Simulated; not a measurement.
Compare A (`OCO[SiH2]S`) with its isomer B (`CO[SiH](O)S`).

Calculated with an electronic-structure code (gas phase, PBE0-D4/def2-TZVP geometries, no zero-point term in ΔE). CCSD(T)/CBS adds triple-zeta CCSD(T) − MP2 to the extrapolated MP2 energy (def2 sets, frozen cores). DFT in def2-TZVPP. B3LYP here is the variant with VWN-RPA as its local correlation; programs differ in this. One conformer a species, not always the lowest.

Q: Which is lower in electronic energy at CCSD(T)/CBS, and by how much? (An estimate is asked.)

A: Computed: B, by 156.9 kJ/mol.

Q: Give E(B) − E(A) in kJ/mol with PBE-D4, ωB97M-V, MP2/def2-TZVPP, HF/def2-TZVPP, B3LYP, CCSD(T)/def2-TZVPP, B2PLYP. (Best estimate.)

A: Computed: PBE-D4 -142.2, ωB97M-V -152.6, MP2/def2-TZVPP -159.0, HF/def2-TZVPP -159.0, B3LYP -153.6, CCSD(T)/def2-TZVPP -152.4, B2PLYP -156.2. None reverses the order clearly.

Largest T1 diagnostic: 0.012.

From PBE to PBE0 (25 % exact exchange), in def2-TZVPP and without D4, E(B) − E(A) moves by −4.9 kJ/mol.

Wall times of runs on species here (11 atoms): PBE-D4/def2-TZVPP single point (2 runs), 2.4 to 2.8 s each; CCSD(T)/def2-TZVPP single point (2 runs), 2.7 to 3.3 min each. They ran on 4 threads of Arm Neoverse V1 or Arm Neoverse V2. The hosts were shared, so the times are rough. The program was a development build.
